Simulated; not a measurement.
Consider the redistribution: `[SiH3][SbH2]` + `OCOB[SiH3]` → `OC[SiH2][SbH2]` + `OB[SiH3]`.

Computed with an electronic-structure code on PBE0-D4/def2-TZVP structures; ΔE is electronic, products minus reactants. CCSD(T)/CBS adds triple-zeta CCSD(T) − MP2 to the extrapolated MP2 energy (def2 sets, frozen cores). Functionals use def2-TZVPP. def2 core potentials past Kr. For Sb outer-core shells are correlated without core-valence functions, which leaves a few kJ/mol of doubt a bond. One conformer a species, not always the lowest.

`[SiH3][SbH2]`:

Z-matrix (Å, degrees):
```
Si
Sb 1 2.574
H 1 1.485 2 112.8
H 1 1.487 2 108.7 3 -121.0
H 1 1.487 2 108.6 3 121.0
H 2 1.708 1 90.9 3 -46.0
H 2 1.709 1 91.0 3 45.5
```

`OCOB[SiH3]`:

```xyz
12

O     1.713   -0.122    0.573
C     0.679    0.280    1.401
O    -0.167    1.231    0.773
B    -0.861    0.919   -0.344
Si   -0.830   -0.882   -1.288
H     2.312    0.619    0.438
H     0.111   -0.619    1.646
H     1.038    0.763    2.314
H    -1.509    1.826   -0.792
H    -0.451   -2.038   -0.428
H     0.138   -0.810   -2.420
H    -2.172   -1.168   -1.872
```

`OC[SiH2][SbH2]`:

```xyz
11

O     0.899    1.047    1.266
C     0.324    1.261   -0.009
Si    0.266   -0.309   -1.074
Sb   -0.955   -2.215    0.159
H     0.427    0.323    1.692
H    -0.684    1.695    0.063
H     0.951    2.003   -0.512
H     1.640   -0.782   -1.394
H    -0.461   -0.046   -2.348
H    -2.249   -1.161    0.535
H    -0.158   -1.816    1.623
```

`OB[SiH3]`:

Z-matrix (Å, degrees):
```
Si
B 1 2.027
H 1 1.492 2 109.6
H 1 1.488 2 113.7 3 -121.5
H 1 1.492 2 109.6 3 117.0
O 2 1.350 1 119.4 3 121.3
H 2 1.206 1 121.4 3 -58.6
H 6 0.962 2 113.7 1 -180.0
```

| level | ΔE (kJ/mol) |
| --- | --- |
| PBE0-D4 | -32.4 |
| HF/def2-TZVPP | -13.9 |

(1) What does CCSD(T)/CBS give? (An estimate is asked.)

Largest T1 diagnostic among the species: 0.014.

Results:

(1) The calculation gave: -33.5 kJ/mol. The listed levels differ from it by 1.1, 19.6 kJ/mol.

In def2-TZVPP, CCSD(T) changes the Hartree–Fock value by −13.7 kJ/mol (the triples alone add −0.9 kJ/mol) and MP2 changes it by −19.9 kJ/mol.

CCSD(T)/CBS has its own doubt, a few kJ/mol and more with outer-core shells, so smaller differences from it don't rank the levels.

Wall-clock times of runs on species here (7 to 12 atoms): PBE0-D4/def2-TZVPP single point (4 runs), 1.9 to 3 s each; PBE0-D4/def2-TZVP relaxation (4 runs), 16 to 44 s each; CCSD(T)/def2-TZVPP single point (4 runs), 23 s to 3.3 min each; PBE0-D4/def2-TZVP vibrational analysis (3 runs), 57 s to 2.2 min each. They ran on 2 to 4 threads of Arm Neoverse V1 or Arm Neoverse V2 (where recorded). Some hosts were shared, and the program was a development build.
